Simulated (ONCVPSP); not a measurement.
**Building the ONCV potential for Ba (PBE, scalar-relativistic).**

| Quantity | Value |
| --- | --- |
| Element | Ba |
| Generator | ONCVPSP 4.0.1 |
| Type | optimised norm-conserving Vanderbilt (ONCV) |
| Functional | PBE |
| Relativity | scalar-relativistic |
| Frozen core | [Xe] |
| Valence charge | 2 |
| Reference configuration | 6s2 |
| Partial waves | 6s: rc 3.20 bohr, ncon 5, nbas 9, qcut 2.1 1/bohr, local; p scattering state at 0.15 Ha: rc 3.20 bohr, ncon 3, nbas 6, qcut 2.2 1/bohr, 2 projectors, debl 2.3 Ha; d scattering state at 0.16 Ha: rc 3.20 bohr, ncon 4, nbas 9, qcut 3 1/bohr, 3 projectors, debl 1.5 Ha; f scattering state at 0.26 Ha: rc 3.55 bohr, ncon 4, nbas 7, qcut 2.9 1/bohr, 2 projectors, debl 3.1 Ha |
| Local potential | the s channel |
| Core correction | Teter function fitted to the true core (icmod 2), fcfact 0.5 |

All-electron outer shells of the reference configuration (PBE, scalar-relativistic, ld1.x):

```
shell  level (eV)  outermost node (bohr)  outermost maximum (bohr)
   6s       -3.23                   1.97                      4.16
```

Is a potential produced?

No. ONCVPSP 4.0.1 stopped with "optimize: ERROR ps0norm > uunorm, code will stop": the continuity conditions at rc already need more norm inside rc than the all-electron wave has, so norm conservation cannot be met. It happened in the s channel.

The ONCVPSP run behind this lasted 0.54 s of wall time on one thread (processor not recorded).
